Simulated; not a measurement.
Reactions of `C[O][Sn]([Cl])([Cl])[Cl]`.

Program: an electronic-structure code. Geometries: PBE0-D4/def2-TZVP. ΔE: electronic, gas phase. CBS: MP2 limit from def2 TZ/QZ plus the TZ coupled-cluster correction, frozen cores. This one scheme is used for every species, atoms too. For atomizations the MP2-based limit and the directly extrapolated one differ by several kJ/mol either way, and by 10 to 25 for some Ge, Se and Sn compounds, so smaller differences from it don't rank the levels. DFT in def2-TZVPP. No spin–orbit coupling; open shells (•) take unrestricted orbitals. Spin–orbit coupling would lower the free atoms: a little for C, Cl, O; strongly for Sn. def2 core potentials past Kr. Bonds to Ge, Se, Sn are less sure, by a few kJ/mol each and by 10 to 20 or more in all where they break to atoms, as the def2 sets lack core-valence functions. Scalar relativity is left out up to krypton. Each species was taken in one conformer, which may not be the lowest.

| reaction | B2PLYP (kJ/mol) | CCSD(T)/CBS(def2) (kJ/mol) |
| --- | --- | --- |
| `C[O][Sn]([Cl])([Cl])[Cl]` + H₂Se → `[Cl][Sn]([Cl])([Cl])[SeH]` + CH₃OH | -58 | -60 |
| `C[O][Sn]([Cl])([Cl])[Cl]` + NH₃ → `[NH2][Sn]([Cl])([Cl])[Cl]` + CH₃OH | 16 | 18 |
| `C[O][Sn]([Cl])([Cl])[Cl]` + `OCC(F)(F)F` → `FC(F)(F)C[O][Sn]([Cl])([Cl])[Cl]` + CH₃OH | 12 | 9 |
| `C[O][Sn]([Cl])([Cl])[Cl]` + `BN(C)CC` → `CC[N](C)[Sn]([Cl])([Cl])[Cl]` + `BOC` | 20 | 13 |
| `C[O][Sn]([Cl])([Cl])[Cl]` → `C[O]`• + `[Cl][Sn]([Cl])[Cl]`• | 297 | 339 |
| `C[O][Sn]([Cl])([Cl])[Cl]` + H₂ → `[Cl][SnH]([Cl])[Cl]` + CH₃OH | -3 | 5 |
| `C[O][Sn]([Cl])([Cl])[Cl]` + H₂S → `[SH][Sn]([Cl])([Cl])[Cl]` + CH₃OH | -39 | -38 |
| `C[O][Sn]([Cl])([Cl])[Cl]` → C• + 3 Cl• + 3 H• + O• + Sn• | 2895 | 2986 |
| `C[O][Sn]([Cl])([Cl])[Cl]` + `CB[SiH](O)[SiH3]` → `C[O][Sn]([OH])([Cl])[Cl]` + `CB[SiH]([SiH3])Cl` | 38 | 35 |
| `C[O][Sn]([Cl])([Cl])[Cl]` + `N#[C][GeH]([F])[F]` → `N#[C][Sn]([Cl])([Cl])[Cl]` + `C[O][GeH]([F])[F]` | -24 | -24 |

Largest T1 diagnostic: 0.019, for `C[O]`•.

Wall-clock times of runs on species here (2 to 16 atoms): PBE0-D4/def2-TZVPP single point (23 runs), 0.05 to 12 s each on 2 to 5 threads, plus one NVIDIA H100 GPU for 3 of the runs; PBE0-D4/def2-TZVP vibrational analysis (19 runs), 0.15 s to 17 min each on 2 to 5 threads, plus one NVIDIA H100 GPU for 2 of the runs. They ran on various AMD EPYC, Arm Neoverse and Intel Xeon processors (where recorded). Some hosts and some GPUs were shared with other jobs. The program was a development build.
